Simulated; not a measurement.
Values are calculated unless marked as measured or tabulated.
All-electron atom: U0.5+ in [Rn] 5f(up 1.5, down 1.5) 6d(up 0.5, down 0.5) 7s(up 1, down 0.5) (fractional occupations, a model configuration). Level of theory: scalar-relativistic Kohn-Sham, SCAN, spin-polarised, spherical densities, finite nucleus; meta-GGA in the generalised Kohn-Sham scheme; Fermi nuclear charge, rms radius 5.8571 fm (a radial shooting solver on a logarithmic mesh with Libxc functionals).

Normalised radial functions P(r) = r R(r), r in bohr:

| r | 6d down |
|---|---|
| 0.0006412 | 0.0000 |
| 0.0007524 | 0.0000 |
| 0.000883 | 0.0000 |
| 0.001036 | 0.0000 |
| 0.001216 | 0.0000 |
| 0.001427 | 0.0000 |
| 0.001661 | 0.0000 |
| 0.001949 | 0.0000 |
| 0.002288 | 0.0001 |
| 0.002685 | 0.0001 |
| 0.00315 | 0.0001 |
| 0.003697 | 0.0002 |
| 0.004339 | 0.0003 |
| 0.005091 | 0.0005 |
| 0.005975 | 0.0008 |
| 0.007011 | 0.0011 |
| 0.008228 | 0.0017 |
| 0.009656 | 0.0026 |
| 0.01124 | 0.0038 |
| 0.01319 | 0.0056 |
| 0.01548 | 0.0083 |
| 0.01817 | 0.0120 |
| 0.02132 | 0.0173 |
| 0.02502 | 0.0245 |
| 0.02936 | 0.0340 |
| 0.03445 | 0.0462 |
| 0.04043 | 0.0611 |
| 0.04744 | 0.0782 |
| 0.05568 | 0.0964 |
| 0.06534 | 0.1131 |
| 0.07667 | 0.1244 |
| 0.08926 | 0.1260 |
| 0.1047 | 0.1128 |
| 0.1229 | 0.0806 |
| 0.1442 | 0.0288 |
| 0.1693 | -0.0378 |
| 0.1986 | -0.1066 |
| 0.2331 | -0.1597 |
| 0.2736 | -0.1780 |
| 0.321 | -0.1474 |
| 0.3767 | -0.0668 |
| 0.4421 | 0.0495 |
| 0.5188 | 0.1694 |
| 0.6088 | 0.2565 |
| 0.7088 | 0.2806 |
| 0.8318 | 0.2278 |
| 0.9761 | 0.0995 |
| 1.145 | -0.0766 |
| 1.344 | -0.2635 |
| 1.577 | -0.4344 |
| 1.851 | -0.5542 |
| 2.172 | -0.6171 |
| 2.549 | -0.6169 |
| 2.992 | -0.5676 |
| 3.511 | -0.4905 |
| 4.12 | -0.3966 |
| 4.796 | -0.3029 |
| 5.628 | -0.2101 |
| 6.605 | -0.1321 |
| 7.751 | -0.0741 |
| 9.096 | -0.0365 |
| 10.67 | -0.0155 |
| 12.53 | -0.0056 |

6d down: eigenvalue -4.755 eV, 3 radial nodes at r = 0.155, 0.415, 1.07 bohr, <r> = 3.07 bohr, 90 % of the charge inside 4.79 bohr.

Time and hardware: the run behind this took 0.44 s on one thread (processor not recorded).
